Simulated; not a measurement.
The numbers below are computed, except where a source is named.
Isoelectronic series with 18 electrons, each ion in its NIST ground configuration. Level of theory: Dirac Kohn-Sham, PBE, spin-unpolarised, spherical densities, point nucleus (a radial shooting solver on a logarithmic mesh with Libxc functionals). Total energies (hartree) and orbital eigenvalues (eV):

ion,configuration,E (hartree),3p3/2,3p1/2,3s1/2,2p3/2
Db87+,[Ar],-29533.7303,-13236.66,-15315.63,-15674.44,-31444.20
Bh89+,[Ar],-30987.5329,-13843.05,-16152.53,-16528.11,-32813.32
Hs90+,[Ar],-31738.5331,-14151.86,-16585.84,-16970.24,-33509.48
Mt91+,[Ar],-32506.4828,-14464.44,-17029.58,-17423.13,-34213.40
Ds92+,[Ar],-33292.1173,-14780.79,-17484.20,-17887.24,-34925.07

Estimate the row of Sg88+ ([Ar]).

Answer. E (hartree) -30252.8063; 3p3/2 -13537.99; 3p1/2 -15729.25; 3s1/2 -16096.31; 2p3/2 -32124.89.

Time and hardware: 6 timed runs behind this needed 0.06 to 0.07 s of wall time each (median 0.06 s), on one thread (processor not recorded).
